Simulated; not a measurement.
Values are calculated unless marked as measured or tabulated.
Fm38+, 62 electrons, occupied as [Kr] 4d10 4f14 5s2.

Code: a radial shooting solver on a logarithmic mesh with Libxc functionals. Model: Dirac Kohn-Sham, relativistic LDA (MacDonald-Vosko exchange, VWN5 correlation), spin-unpolarised, spherical densities, finite nucleus; Fermi nuclear charge, rms radius 5.89 fm (estimated from 0.836 A^(1/3) + 0.57 fm).

Energy parts (eV):
total: -926523.70
kinetic: 1190401.51
electron-nucleus: -2361941.42
Hartree: 255843.40
exchange-correlation: -10827.19

Orbitals (lengths in bohr, moments of r in powers of bohr; <r^-3> diverges for s and p1/2; r(max) is where P^2 peaks):
orbital  occ.  eigenvalue (eV)    r(max)  <r^-3>       <r^4>
1s1/2       2        -142278.8  0.006970       -   1.267e-07
2s1/2       2        -28519.57   0.04277       -  0.00001637
2p1/2       2        -27673.56   0.02970       -   9.073e-06
2p3/2       4        -21922.76   0.03968   47550  0.00001986
3s1/2       2        -8320.210    0.1211       -   0.0005759
3p1/2       2        -7925.563    0.1114       -   0.0004780
3p3/2       4        -6563.736    0.1309   12310   0.0008416
3d3/2       4        -5944.880   0.09976    2220   0.0005171
3d5/2       6        -5680.412    0.1048    1622   0.0006045
4s1/2       2        -3097.090    0.2670       -     0.01076
4p1/2       2        -2912.234    0.2617       -     0.01059
4p3/2       4        -2531.368    0.2978    3521     0.01711
4d3/2       4        -2239.388    0.2833   613.0     0.01649
4d5/2       6        -2169.875    0.2931   436.0     0.01863
4f5/2       6        -1785.531    0.2419   115.9     0.01561
4f7/2       8        -1765.458    0.2461   107.4     0.01648
5s1/2       2        -1539.140    0.5203       -      0.1246
5p1/2       0        -1456.109    0.5256       -      0.1329
5p3/2       0        -1325.609    0.5820    1257      0.1909
6s1/2       0        -929.2665    0.8829       -      0.8392

The highest occupied level is 5s1/2 at -1539.1 eV. Summed over all electrons, <r^2> = 4.229 bohr^2, which gives a Langevin (diamagnetic) susceptibility term of -3.35 x 10^-6 cm^3/mol.

Run time: the calculation behind this needed 0.11 s of wall time on one thread (processor not recorded).
